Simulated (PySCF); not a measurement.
**Pb(CN)2 at several levels of theory**

Computed with PySCF 2.14.0 (density fitting, no spin-orbit coupling) at the geometry relaxed with TPSS:

```xyz
5
Pb(CN)2 (singlet)
Pb    0.2395    1.4661    0.0000
C    -0.0184   -0.1125    1.6570
N    -0.1328   -0.8133    2.5940
C    -0.0184   -0.1125   -1.6570
N    -0.1328   -0.8133   -2.5940
```

| level | basis | state | HOMO (eV) | gap (eV) | charge on Pb1 (e) | dipole about the centre of mass (D) | largest force component (eV/Å) |
| --- | --- | --- | --- | --- | --- | --- | --- |
| TPSS | Pb def2-SVP with ECP60, C def2-SVP, N def2-SVP | singlet | -7.61 | 2.89 | 0.80 | 6.47 | 0.01 |
| BLYP | the same | singlet | -7.37 | 2.63 | 0.69 | 6.26 | 0.26 |
| TPSS | Pb def2-TZVP with ECP60, C def2-TZVP, N def2-TZVP | singlet | -7.78 | 2.95 | 0.76 | 6.82 | 0.71 |
| TPSS | Pb x2c-SVPall, C x2c-SVPall, N x2c-SVPall | singlet | -7.62 | 2.88 | 0.87 | 6.48 | 0.62 |

Charges are Mulliken's, which hang on the basis. The relaxation used the grid (50, 194), these runs (75, 302) or, all-electron (x2c bases, spin-free X2C Hamiltonian), (99, 590).

Q: A further run in the first row's basis gives HOMO (eV) -10.19, gap (eV) 6.88, charge on Pb1 (e) 0.81, dipole about the centre of mass (D) 6.82, largest force component (eV/Å) 1.58. Which level was it?
A. CAM-B3LYP
B. B3LYP
C. PBE

A: A. The others give HOMO -7.51 eV (PBE); -8.65 eV (B3LYP).

In the first row's basis the gap widens with exact exchange: 2.6 to 2.9 eV for BLYP, PBE, TPSS (none); 4.2 eV for B3LYP (a fixed share); 6.9 eV for CAM-B3LYP (rising or full at long range).

No frequency check is given that shows the relaxed geometry to be a minimum.

Timing: 7 timed runs behind this (inputs of 5 atoms) needed 2.8 to 27 s of wall time each (median 3.3 s), on 2 threads of Intel Xeon Platinum 8581C (Emerald Rapids). The hosts were shared, so the times are rough.
